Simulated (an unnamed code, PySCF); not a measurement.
Gas-phase reaction (SMILES): [OH][Al]([F])[F] + F (HF) → [F][Al]([F])[F] + O (H2O); hydrogen fluoride cleaves one Al-O bond, a model of a ligand-exchange step.

Structures are relaxed separately at B3LYP-D3(BJ)/def2-TZVP in the unnamed code, one conformer each, not searched for the lowest. Correlated levels leave the core frozen unless marked. Spin-orbit coupling is left out. Non-relativistic. Basis-set limits of correlation are two-point, X^-3; Hartree-Fock from the larger set. [CCSD(T)-MP2]/basis is that difference in the basis named. Thermal terms are rigid-rotor harmonic-oscillator values from B3LYP-D3(BJ) frequencies (PySCF) at 298.15 K and 1 atm. 1 Eh = 627.5095 kcal/mol.

| species | E, RI-MP2/CBS(aug-cc-pV(T+d)Z,aug-cc-pV(Q+d)Z)+[CCSD(T)-MP2]/aug-cc-pV(T+d)Z (unnamed code) (Eh) | E, wB97M-V/def2-TZVPD (unnamed code) (Eh) | H - E (Eh) | G - E (Eh) |
|---|---|---|---|---|
| [OH][Al]([F])[F] | -517.59265 | -518.21398 | 0.02471 | -0.00926 |
| F (HF) | -100.39388 | -100.46200 | 0.01259 | -0.00713 |
| [F][Al]([F])[F] | -541.62483 | -542.25790 | 0.01309 | -0.01843 |
| O (H2O) | -76.37791 | -76.43347 | 0.02495 | 0.00353 |

Problem. Work out ΔE and ΔH, ΔG, ΔS and the equilibrium constant at 298.15 K at the first level, then ΔH at the second.

Solution. 
1. ΔE = [(-541.62483) + (-76.37791)] - [(-517.59265) + (-100.39388)] = -0.01621 Eh = -10.2 kcal/mol at RI-MP2/CBS(aug-cc-pV(T+d)Z,aug-cc-pV(Q+d)Z)+[CCSD(T)-MP2]/aug-cc-pV(T+d)Z.
2. The terms H - E add up to 0.00074 Eh, so ΔH = (-0.01621 + (0.00074))×627.5095 = -9.7 kcal/mol.
3. The terms G - E add up to 0.00149 Eh, so ΔG = -9.2 kcal/mol, and ΔS = (0.00074 - (0.00149))×627509.5/298.15 = -1.6 cal/(mol K).
4. log10 K = -ΔG/(RT ln 10) = 6.7, with RT ln 10 = 1.3642 kcal/mol.
5. At wB97M-V/def2-TZVPD the same steps give ΔE = -9.7 and ΔH = -9.2 kcal/mol, a shift of +0.5 from the first level.
6. These values are not checked against measurement here, since the tables used lack a sound gas-phase enthalpy of formation for at least one species.
